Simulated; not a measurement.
Charge is removed step by step from the 7s1/2 level of the hassium ion Hs2+, starting from [Rn] 5f14 6d5 7s1. Calculated with a radial shooting solver on a logarithmic mesh with Libxc functionals: Dirac Kohn-Sham, PBE, spin-unpolarised, spherical densities, finite nucleus; open shells fill j = l - 1/2 first; Fermi nuclear charge, rms radius 5.97 fm (estimated from 0.836 A^(1/3) + 0.57 fm).

removed (e) = 0: E - E(0) (eV) 0.000; eigenvalue (eV) -23.499; E minus straight line (eV) 0.000
removed (e) = 0.25: E - E(0) (eV) 6.136; eigenvalue (eV) -25.597; E minus straight line (eV) -0.799
removed (e) = 0.5: E - E(0) (eV) 12.801; eigenvalue (eV) -27.723; E minus straight line (eV) -1.070
removed (e) = 0.75: E - E(0) (eV) 20.000; eigenvalue (eV) -29.878; E minus straight line (eV) -0.806
removed (e) = 1: E - E(0) (eV) 27.742; eigenvalue (eV) -32.060; E minus straight line (eV) 0.000

Removing the whole electron costs 27.742 eV by Delta-SCF, against 23.499 eV from minus the eigenvalue at the starting occupation. Slater's transition state (half an electron removed) gives 27.723 eV. Integrating minus the eigenvalue over the occupation (Janak's theorem) gives 27.742 eV. The mean slope of the eigenvalue, de/dn, is 8.56 eV per electron.

Cost: 5 timed runs behind this needed 0.19 to 0.2 s of wall time each (median 0.2 s), on one thread (processor not recorded).
